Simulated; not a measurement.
Removal energies from the bohrium ion Bh11+, [Hg] 5f13 6p3, by Delta-SCF beside the eigenvalue of the level emptied. Method: scalar-relativistic Kohn-Sham, LDA (Slater exchange, Perdew-Wang correlation), spin-polarised, spherical densities, finite nucleus; Fermi nuclear charge, rms radius of each element as measured or else 0.836 A^(1/3) + 0.57 fm; computed with a radial shooting solver on a logarithmic mesh with Libxc functionals. Open shells are filled with parallel spins first.

removed from          final configuration  Delta-SCF (eV)  -eigenvalue (eV)
6p                          [Hg] 5f13 6p2          211.83            202.83
5f                          [Hg] 5f12 6p3          217.95            205.39
6s            [Xe] 4f14 5d10 5f13 6s1 6p3          271.50            261.30
5d             [Xe] 4f14 5d9 5f13 6s2 6p3          391.78            378.11

Run times: 5 timed runs behind this needed 0.41 to 0.44 s of wall time each (median 0.42 s), on one thread (processor not recorded).
